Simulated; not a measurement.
`C=CC#[C][GaH2]` + `[AsH3]` → `[GaH2][AsH2]` + `C#CC=C` at 400 K and 1 bar (ligand exchange at a Ga–C bond).

Computed with an electronic-structure code on PBE0-D4/def2-TZVP structures; ΔE is electronic, products minus reactants. CCSD(T)/CBS is the MP2 limit (def2-TZVPP, def2-QZVPP) plus CCSD(T) − MP2 in def2-TZVPP, frozen cores. For As, Ga outer-core shells are correlated without core-valence functions, which leaves a few kJ/mol of doubt a bond. Scalar relativity is left out up to krypton.

```tsv
species	CCSD(T)/CBS energy (Eh)	H − E (kJ/mol)	S (J/(mol·K))
`C=CC#[C][GaH2]`	-2079.06629	205.3	392.2
`[AsH3]`	-2236.79077	72.0	234.9
`[GaH2][AsH2]`	-4161.33979	98.7	326.6
`C#CC=C`	-154.52327	183.1	299.9
```

H − E and S are ideal-gas, rigid-rotor, harmonic terms from PBE0-D4/def2-TZVP. 1 Eh = 2625.50 kJ/mol, R = 8.31446 J/(mol·K).

Question: By hand: ΔE, ΔH, ΔS and ΔG.

Answer: ΔE = (-4161.33979) + (-154.52327) − (-2079.06629) − (-2236.79077) = -0.00600 Eh = -15.8 kJ/mol. Δ(H − E) = 98.7 + 183.1 − 205.3 − 72.0 = 4.5, so ΔH = -11.3 kJ/mol. ΔS = 326.6 + 299.9 − 392.2 − 234.9 = -0.6 J/(mol·K). ΔG = -11.3 − 400 × (-0.6)/1000 = -11.1 kJ/mol.

Question: By hand: the equilibrium constant, and the temperature at which ΔG would vanish if ΔH and ΔS stayed fixed.

Answer: log₁₀ K = −ΔG/(RT ln 10) = 1.4. ΔG = 0 at ΔH/ΔS = 18833 K, far beyond where these terms or the molecules hold.

The number of gas molecules stays the same, so ΔS is small and ΔH decides. A doubt of 5 kJ/mol in ΔE shifts log₁₀ K by 0.7 here. Modes under 60 cm⁻¹, often nearly free rotors, make the harmonic entropy too high. These are equilibria of isolated gas molecules and say nothing of rates. Largest T1 diagnostic: 0.013 (customary marks: 0.02 for closed shells, 0.045 for open ones).

Wall times of runs on species here (4 to 10 atoms): PBE0-D4/def2-TZVPP single point (4 runs), 0.35 to 2 s each on 2 to 4 threads; PBE0-D4/def2-TZVP relaxation (4 runs), 1.4 to 69 s each on 2 to 4 threads; CCSD(T)/def2-TZVPP single point (4 runs), 0.95 to 74 s each on 2 to 4 threads; CCSD(T)/def2-QZVPP single point, 2.5 min on 2 threads. They ran on various AMD EPYC, Arm Neoverse and Intel Xeon processors (where recorded). Some hosts were shared, so the times are rough. The program was a development build.
